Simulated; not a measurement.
**What each rung costs, and what it gives**

Saddle point of C₃H₁₀Cl₃Si₂, doublet (SiCl₃ ([Cl][Si]([Cl])[Cl]) + C₃H₁₀Si (C[SiH](C)C) → C₃H₉Si ([CH3][Si]([CH3])[CH3]) + SiHCl₃ ([Cl][SiH]([Cl])[Cl]); bonds formed: H1–Si6; bonds broken: H1–Si2), PBE0-D4/def2-TZVP structure:

| atom | x (Å) | y (Å) | z (Å) |
| --- | --- | --- | --- |
| H1 | 1.0503 | -0.1016 | 1.0304 |
| Si2 | -0.1286 | -0.1972 | -0.5828 |
| C3 | 0.6873 | 0.7031 | -2.0078 |
| C4 | -1.6110 | 0.7380 | 0.0732 |
| C5 | -0.5564 | -1.9687 | -1.0143 |
| Si6 | 1.3890 | 0.3888 | 2.5277 |
| Cl7 | 1.2260 | 2.4342 | 2.5095 |
| Cl8 | 3.1999 | -0.1093 | 3.3537 |
| Cl9 | -0.0991 | -0.3529 | 3.7295 |
| H10 | 1.5720 | 0.1688 | -2.3608 |
| H11 | -0.0070 | 0.7980 | -2.8500 |
| H12 | 0.9932 | 1.7089 | -1.7114 |
| H13 | -2.3921 | 0.8117 | -0.6909 |
| H14 | -1.3345 | 1.7520 | 0.3712 |
| H15 | -2.0382 | 0.2362 | 0.9446 |
| H16 | 0.3240 | -2.5184 | -1.3536 |
| H17 | -0.9728 | -2.4928 | -0.1512 |
| H18 | -1.3019 | -1.9987 | -1.8167 |

Barriers are electronic and count from the start structure reached by relaxing down the imaginary mode. Spin–orbit coupling is left out.

Computed with an electronic-structure code (basis: as named in each row); correlated methods freeze the cores; orbitals are unrestricted. B3LYP uses VWN-RPA correlation. Extrapolation: Hartree–Fock as exp(−7.88 √X), correlation as X^−2.97.

Times are rough, for one single point on 11 threads of a shared host (AMD EPYC 7R13), with one NVIDIA H100 (or a share of it) where marked.

The estimate by CCSD(T) at an estimated basis limit (MP2 extrapolated from triple and quadruple zeta, plus CCSD(T) − MP2 in triple zeta) is 9.20 kcal/mol.

| method | basis | time (s) | barrier (kcal/mol) | method less estimate |
| --- | --- | --- | --- | --- |
| HF | STO-3G | 1 | 20.33 | 11.13 |
| PBE-D4 | STO-3G | 1 | 11.56 | 2.36 |
| SPW92 | def2-SVP | 2 | 5.27 | -3.93 |
| PBE-D4 | def2-SVP | 3 | 5.75 | -3.45 |
| B3LYP-D4 | 6-31G | 3 | 6.78 | -2.42 |
| PBE0-D4 | def2-SVP | 6 | 6.96 | -2.24 |
| BHLYP-D4 | def2-TZVPP | 6 (H100) | 9.44 | 0.24 |
| CCSD(T) | def2-SVP | 6 (H100) | 10.58 | 1.38 |
| BLYP-D4 | def2-TZVPP | 6 (H100) | 6.43 | -2.77 |
| r2SCAN-D4 | def2-TZVPP | 6 (H100) | 7.33 | -1.87 |
| CAM-B3LYP-D4 | def2-TZVPP | 6 (H100) | 8.62 | -0.58 |
| B97M-V | def2-TZVPP | 7 (H100) | 7.10 | -2.10 |
| RPA on PBE | def2-TZVPP | 7 (H100) | 9.86 | 0.66 |
| MP2 | def2-QZVPP | 8 (H100) | 9.86 | 0.66 |
| B2PLYP | def2-TZVPP | 8 (H100) | 8.58 | -0.63 |
| B3LYP-D4 | def2-TZVPP | 8 (H100) | 7.53 | -1.67 |
| wB97M-V | def2-TZVPP | 8 (H100) | 9.74 | 0.54 |
| wB97X-V | def2-TZVPP | 8 (H100) | 8.92 | -0.29 |
| PBE0-D4 | def2-TZVPP | 10 (H100) | 6.84 | -2.36 |
| PBE-D4 | def2-TZVPP | 10 (H100) | 5.54 | -3.66 |
| SPW92 | def2-TZVPP | 11 (H100) | 5.25 | -3.95 |
| PBE-QIDH | def2-TZVPP | 11 (H100) | 8.66 | -0.54 |
| wB97M-V | def2-SVP | 12 | 9.52 | 0.31 |
| r2SCAN0-D4 | def2-TZVPP | 12 (H100) | 8.30 | -0.90 |
| CCSD(T) | def2-TZVPP | 61 (H100) | 9.53 | 0.33 |

All methods are single points on the PBE0-D4 structures.

No T1 diagnostic of these runs exceeds 0.012. ⟨S²⟩ of the unrestricted Hartree–Fock references: 0.75 to 0.77 (a pure state has 0.75).

Radical steps of this kind take place in plasma deposition and etching.

Labels in which every atom is bracketed show which atoms are joined, not bond orders.
